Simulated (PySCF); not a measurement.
## Spinor energies of Am(87+) (americium, charge +87)

Start: [He] 2s2 2p4; 2p1/2 filled at m_j = -1/2, +1/2; 2p3/2 filled at m_j = +1/2, +3/2. Calculated with PySCF 2.14 in an uncontracted even-tempered set (16 s from 88 bohr⁻², ratio 2.4; 14 p from 110 bohr⁻², ratio 2.4; 5 d from 380 bohr⁻², ratio 2.6; 4 f from 570 bohr⁻², ratio 2.6): generalised Hartree-Fock with the X2C-1e Hamiltonian and a Gaussian nucleus; one run each with spin-orbit coupling (SO) switched off, then screened by Boettger's factors.

| spinor shell | electrons | ε, spin-free (eV) | ε, screened SO (eV) | weight of nominal j (screened SO) | rms radius, screened SO (bohr) |
| --- | --- | --- | --- | --- | --- |
| 1s1/2 | 2 | -136209.4 | -136069.1 | 1.000 | 0.0145 |
| 2s1/2 | 2 | -33377.4 | -33335.9 | 1.000 | 0.0576 |
| 2p1/2 | 2 | -29296.3 | -32756.1 | 1.000 | 0.0479 |
| 2p3/2 | 2 | -29296.3 | -28069.3 | 1.000 | 0.0572 |

```json
{"quantity": "E (hartree)", "spin-free": "-17400.43067", "screened SO": "-17569.76200"}
{"quantity": "M_J", "spin-free": "2", "screened SO": "2"}
{"quantity": "⟨J²⟩", "spin-free": "6.000", "screened SO": "6.000"}
{"quantity": "⟨L²⟩", "spin-free": "2.000", "screened SO": "3.369"}
{"quantity": "⟨S²⟩", "spin-free": "2.000", "screened SO": "1.399"}
```

Each row is a mean over spinors that exchange with the open shell spreads.

Breit and QED terms are absent; they matter most for the inner s and p1/2 levels.

Densities and radii are taken from the X2C orbitals without a picture-change correction, which distorts them close to the nucleus.

Without spin-orbit coupling the j labels of p, d and f shells carry no meaning; the spin-free column gives the mean over the occupied spinors of each nl shell.

Run times: of two timed runs behind this, the shorter took 4.7 s of wall time and the longer 11 s, on one thread of Arm Neoverse N1. The hosts were shared with other jobs. Work shared with other runs, such as the integrals, isn't counted.
